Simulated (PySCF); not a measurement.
CH$_{2}$Cl, charge +1, singlet, at a GFN2-xTB geometry (a state made from the parent by changing its charge).

PySCF was given this input:
```python
from pyscf import gto, scf, dft, solvent

mol = gto.Mole()
mol.atom = '''
    C    -1.02229646    0.02706905   -0.03986814
    Cl    0.54824871   -0.01451690    0.02138094
    H    -1.56824625    0.97912151   -0.06648374
    H    -1.61820314   -0.89474857   -0.05778336
'''
mol.basis = '6-31g*'
mol.charge = 1
mol.verbose = 4
mol.build()

mf = dft.RKS(mol)
mf.xc = 'b3lyp'
mf = mf.PCM()
mf.with_solvent.method = 'IEF-PCM'
mf.with_solvent.eps = 32.613
mf.kernel()
```

**Question.** What number of basis functions does B3LYP/6-31G*, IEF-PCM(methanol) (PySCF) give?

**Answer.** 36

**Question.** Estimate the nuclear repulsion energy that B3LYP/6-31G*, IEF-PCM(methanol) returns for this input.

**Answer.** 48.0859 Eh

**Question.** What is the computed total energy (B3LYP/6-31G*, IEF-PCM(methanol))?

**Answer.** -499.221621 Ha

**Question.** What is the computed Mulliken (on the basis functions themselves) charges in atom order (B3LYP/6-31G*, IEF-PCM(methanol))?

**Answer.** C1 -0.17, Cl2 0.47, H3 0.35, H4 0.35

**Question.** What HOMO energy does B3LYP/6-31G*, IEF-PCM(methanol) give?

**Answer.** -10.87 eV
